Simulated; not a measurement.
Ionisation ladder of caesium, from Cs XXIX to Cs XLI. Each ion is in the ground configuration listed by NIST, and IE = E(next ion) - E(this ion). Calculated with a radial shooting solver on a logarithmic mesh with Libxc functionals: Dirac Kohn-Sham, PBEsol, spin-unpolarised, spherical densities, finite nucleus; open shells fill j = l - 1/2 first; Fermi nuclear charge, rms radius 4.8041 fm.

| species | configuration | E (hartree) | IE, Delta-SCF (eV) | -e(HOMO) (eV) | HOMO | IE, NIST (eV) | kind | error (eV) |
|---|---|---|---|---|---|---|---|---|
| Cs XXIX | [Ar] 3d9 | -7364.8388 | 1676.6 | 1634.4 | 3d5/2 | 1672 | theory | +4.6 |
| Cs XXX | [Ar] 3d8 | -7303.2263 | 1762.0 | 1719.0 | 3d5/2 | 1757 | theory | +5.0 |
| Cs XXXI | [Ar] 3d7 | -7238.4745 | 1848.9 | 1805.2 | 3d5/2 | 1848 | theory | +0.9 |
| Cs XXXII | [Ar] 3d6 | -7170.5279 | 1937.3 | 1892.9 | 3d5/2 | 1936 | theory | +1.3 |
| Cs XXXIII | [Ar] 3d5 | -7099.3317 | 2027.2 | 1982.1 | 3d5/2 | 2029 | theory | -1.8 |
| Cs XXXIV | [Ar] 3d4 | -7024.8321 | 2137.2 | 2090.8 | 3d3/2 | 2137 | theory | +0.2 |
| Cs XXXV | [Ar] 3d3 | -6946.2913 | 2231.0 | 2183.8 | 3d3/2 | 2230 | theory | +1.0 |
| Cs XXXVI | [Ar] 3d2 | -6864.3049 | 2326.1 | 2278.3 | 3d3/2 | 2329 | theory | -2.9 |
| Cs XXXVII | [Ar] 3d1 | -6778.8212 | 2422.7 | 2374.2 | 3d3/2 | 2422 | theory | +0.7 |
| Cs XXXVIII | [Ar] | -6689.7901 | 2688.0 | 2645.4 | 3p3/2 | 2683 | theory | +5.0 |
| Cs XXXIX | [Ne] 3s2 3p5 | -6591.0061 | 2773.8 | 2730.8 | 3p3/2 | 2767 | theory | +6.8 |
| Cs XL | [Ne] 3s2 3p4 | -6489.0698 | 2860.2 | 2816.9 | 3p3/2 | 2859 | theory | +1.2 |
| Cs XLI | [Ne] 3s2 3p3 | -6383.9607 | 2946.9 | 2903.5 | 3p3/2 | 2945 | theory | +1.9 |

Reference values: NIST Atomic Spectra Database (exp. = measured, semi-emp. = semi-empirical, theory = theoretical value adopted there). The ionisation energy per charge of the ion left behind rises most, in proportion, at Cs XXXVIII ([Ar]), from 65.477 to 70.738 eV. Spin polarisation and multiplet splitting are left out, so open shells lie too high by an amount that depends on their filling.

Beside tabulated values, note that spin-unpolarised runs miss the spin-polarisation part of the exchange energy of open shells.

Time and hardware: 14 timed runs behind this took 0.05 to 2.6 s of wall time each (median 0.06 s), on one thread (processor not recorded).
